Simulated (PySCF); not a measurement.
C2H9FGe2O.
Z-matrix (Å and degrees, GFN2-xTB geometry), rows numbered from 1:
```
C 
Ge  1  1.9751
C   2  2.0160  1  112.26
F   3  1.3857  2  106.82  1    78.69
O   2  1.7481  1  108.86  3   115.31
Ge  5  1.7584  2  132.67  1   -90.43
H   1  1.0871  2  110.33  3  -171.13
H   1  1.0882  2  109.49  3   -51.81
H   1  1.0863  2  110.92  3    68.27
H   2  1.5160  1  115.41  3  -129.34
H   3  1.0911  2  113.55  1   -38.88
H   3  1.0919  2  112.89  1  -164.32
H   6  1.4964  5  109.78  2    49.90
H   6  1.4971  5  108.55  2   -73.11
H   6  1.4976  5  101.28  2   168.89
```

The closed-shell ground state was solved at several levels (PySCF, density fitting, gas phase). The calculation is non-relativistic and has no spin–orbit coupling, an omission that weighs most on germanium.

```csv
level,basis functions,total energy (Eh),HOMO (eV),LUMO (eV),gap (eV),dipole (D)
PBE0/def2-SVPD,234,-4409.2241,-7.78,0.01,7.79,1.94
B3LYP/pcJ-1 (pcSseg-1 on Ge),280,-4410.4046,-7.51,0.11,7.62,2.01
```

(1) Estimate the row for PBE0/pcSseg-1, a basis of 195 functions; the other rows only guide the guess.

(2) Over all these levels, which gives the widest orbital gap and which the narrowest?

(3) How far do the dipole and the HOMO energy spread over the levels?

## Answers

(1) Total energy -4409.4573 Eh, HOMO -7.76 eV, LUMO 0.31 eV, gap 8.07 eV, dipole 1.99 D.

(2) PBE0/pcSseg-1 (global hybrid, 25 % exact exchange) has the widest, 8.07 eV, and B3LYP/pcJ-1 (pcSseg-1 on Ge) (global hybrid, 20 % exact exchange) the narrowest, 7.62 eV. Functional and basis both differ between the two, so the spread mixes both effects.

(3) The dipole runs from 1.94 to 2.01 D (mean 1.98 D) and the HOMO from -7.78 to -7.51 eV.

One conformer stands for the species.

Timing: 3 timed runs behind this (inputs of 15 atoms) needed 83 s to 3.3 min of wall time each, on one thread of Arm Neoverse N1. Among them: PBE0/pcSseg-1 NMR shielding, 83 s; TDDFT PBE0/def2-SVPD, 2.1 min. Each time covers all that its run computed. The hosts were shared with other jobs.
